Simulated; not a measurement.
`N=C1[SiH2]C1F`. Total charge 0; spin multiplicity 1.

Z-matrix (Å, degrees):
```
Si
C 1 1.875
C 1 1.901 2 46.1
H 1 1.479 2 113.8 3 -111.2
H 1 1.482 2 127.3 3 93.8
N 2 1.258 1 149.7 3 142.0
F 3 1.358 1 131.6 2 -112.6
H 3 1.097 1 106.8 2 106.0
H 6 1.020 2 111.3 1 42.5
```

**Question.** List the harmonic frequencies (cm⁻¹, unscaled) at PBE0-D4/def2-TZVP. (Estimate.)

**Answer.** The program gave: 193, 228, 273, 402, 488, 591, 651, 677, 713, 837, 884, 935, 1025, 1165, 1228, 1349, 1766, 2238, 2273, 3060, 3467.

**Question.** Is this a minimum?

**Answer.** Yes, all 21 modes are real.

**Question.** Give the ideal-gas thermochemistry at 298.15 K and 1 bar (rigid rotor, harmonic oscillator; point group C1, symmetry number 1).

**Answer.** Zero-point energy 146.2 kJ/mol; H(298) − E = 163.6 kJ/mol; entropy 314.5 J/(mol·K), of which translation 164.9, rotation 110.2, vibration 39.4; G(298) − E = 69.9 kJ/mol.

**Question.** And at 400, 500, 600, 800 and 1000 K?

**Answer.** 
```tsv
T (K)	H − E (kJ/mol)	S (J/mol/K)	G − E (kJ/mol)
400	174.2	344.7	36.3
500	186.2	371.6	0.4
600	199.6	395.9	-38.0
800	229.4	438.6	-121.5
1000	262.0	475.0	-213.0
```

Wall-clock times of runs on this molecule (9 atoms): PBE0-D4/def2-TZVP relaxation, 32 s; PBE0-D4/def2-TZVP vibrational analysis, 1.8 min. They ran on 2 threads of Intel Xeon 6975P-C. The hosts were shared with other jobs. The program was a development build.
